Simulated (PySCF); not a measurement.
## AsH3Se2O

The system: AsH3Se2O, a small molecule; neutral, singlet. The structure, one conformer, was relaxed in the gas phase by PBE0-D3(BJ)/def2-SVP. No frequency run checks that it is a minimum.

SMILES: O[As]([SeH])[SeH]

```csv
atom,x (Å),y (Å),z (Å)
Se1,1.306,-0.901,0.906
As2,0.009,0.024,-0.880
Se3,-2.089,-0.362,0.231
O4,0.160,1.759,-0.507
H5,2.584,-0.763,0.178
H6,-2.239,-1.685,-0.397
H7,0.311,1.902,0.439
```

Shieldings: GIAO PBE0/pcSseg-2. Shifts are against computed references at the same level: H TMS (σ 31.24 ppm). Core levels by delta-SCF with SCAN, pcX-2 on the ionised atom and pcseg-1 elsewhere, spin-free X2C; from the vacuum level, for chosen atoms.

Task: Give the shieldings and core levels atom by atom.

Result: 
```csv
atoms,bonded to,σ (ppm),δ (ppm),core level (eV)
Se1,1 As + 1 H,1587.4,-,-
As2,1 O + 2 Se,827.5,-,-
Se3,1 As + 1 H,1783.6,-,-
O4,1 As + 1 H,219.5,-,1s 538.30
H5,1 Se,27.75,3.49,-
H6,1 Se,29.27,1.97,-
H7,1 O,29.59,1.66,-
```

Values are those of this one static structure; atoms that internal rotation interchanges would show their mean in an NMR spectrum.

Task: By CAM-B3LYP/def2-SVPD (TDDFT singlets, Tamm-Dancoff triplets, ionisation by delta-SCF), where does absorption start, and what does vertical ionisation take?

Result: The lowest singlet lies at 4.21 eV (f 0.009), the strongest of the first 6 at 5.45 eV (f 0.033), the lowest triplet at 3.70 eV; vertical ionisation takes 8.97 eV.

Shieldings and excitations lack spin-orbit coupling, which matters at and next to atoms heavier than Zn.

Time and hardware: 3 timed runs behind this (inputs of 7 atoms) took 3.1 s to 1.7 min of wall time each, on one thread of Intel Xeon 6975P-C. For example: PBE0/pcSseg-2 NMR shielding, 39 s; TDDFT CAM-B3LYP/def2-SVPD, 1.7 min. Each time covers all that its run computed. The hosts were shared with other jobs.
